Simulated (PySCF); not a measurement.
Compound: Hf(eta5-pyrrolyl)Cl3, C4H4Cl3HfN (singlet state).
Geometry (PBE0-D3(BJ)/def2-SVP, Å), atoms numbered from 1 in this order:
```
atom  x, y, z in Å
Hf1   -0.1143   -0.3121   -1.2844
N2    -0.7529   -1.0604    0.8672
C3    -1.2095    0.2244    0.8385
C4    -0.1409    1.1433    0.8719
C5     1.0348    0.3645    0.9479
C6     0.6069   -0.9785    0.9526
H7    -2.2772    0.4380    0.7682
H8    -0.2100    2.2289    0.8239
H9     2.0627    0.7226    0.9682
H10    1.2214   -1.8800    0.9870
Cl11   2.0858   -0.3234   -2.1140
Cl12  -1.1427    1.5363   -2.3066
Cl13  -1.1337   -2.1558   -2.2982
```

Level of theory: PySCF 2.14.0, density-fitted response routines, TDDFT B3LYP/def2-SVPD, vertical, gas phase, core orbitals frozen in the response, def2 core potentials past Kr. Spin–orbit coupling is left out.

Ground-to-excited transition dipoles (e·a0, same axes as the geometry; the sign carries no meaning), for the states with f of 0.002 or more among the lowest 8:

| state | E (hartree) | μx | μy | μz |
| --- | --- | --- | --- | --- |
| S1 | 0.1728 | 0.233 | -0.135 | 0.038 |
| S2 | 0.1851 | -0.086 | -0.135 | -0.300 |
| S3 | 0.1882 | -0.104 | -0.229 | 0.062 |
| S4 | 0.1928 | -0.117 | -0.214 | 0.181 |
| S5 | 0.1945 | -0.187 | 0.115 | -0.004 |
| S7 | 0.2046 | 0.489 | -0.288 | 0.022 |
| S8 | 0.2085 | -0.240 | 0.178 | -0.008 |

(1) Work out the oscillator strengths.

(2) Which bond between heavy atoms lies closest to the direction of the S7 transition dipole?

(3) What angle do the transition dipoles of S2 and S8 make?

(4) How is the summed strength of these states shared among x, y and z?

(5) What peak molar absorption coefficient would the strongest computed level give as a lone Gaussian band 0.3 eV wide at half height?

Answers

(1) f = (2/3) ΔE |μ|² with ΔE in hartree (27.2114 eV).

```json
{"state": "S1", "|μ|² (au)": "0.074", "|μ| (D)": "0.69", "f": "0.009"}
{"state": "S2", "|μ|² (au)": "0.116", "|μ| (D)": "0.86", "f": "0.014"}
{"state": "S3", "|μ|² (au)": "0.067", "|μ| (D)": "0.66", "f": "0.008"}
{"state": "S4", "|μ|² (au)": "0.092", "|μ| (D)": "0.77", "f": "0.012"}
{"state": "S5", "|μ|² (au)": "0.048", "|μ| (D)": "0.56", "f": "0.006"}
{"state": "S7", "|μ|² (au)": "0.323", "|μ| (D)": "1.44", "f": "0.044"}
{"state": "S8", "|μ|² (au)": "0.089", "|μ| (D)": "0.76", "f": "0.012"}
```

(2) C4–C5, at 3° from it; next N2–C6 at 34°.

(3) |cos θ| = |μa·μb| / (|μa| |μb|) = 0.01, so θ ≈ 89° (taken between 0 and 90°, since the signs are arbitrary).

(4) (2/3) Σ ΔE μα² gives 0.056 for x, 0.034 for y and 0.016 for z, 0.106 in all.

(5) ε(max) = 2.175×10⁸ f / FWHM, with the width in cm⁻¹. S7: 2.175×10⁸ × 0.0440 / 2420 ≈ 4000 L mol⁻¹ cm⁻¹.

All these states lie below the vertical ionisation energy of 9.93 eV (ΔSCF).

The TDDFT B3LYP/def2-SVPD run behind this (13 atoms in its input) took 7.9 min of wall time on one thread of Intel Xeon Platinum 8259CL, with a peak memory of 1.4 GiB. The host was shared with other jobs, which can slow a run.
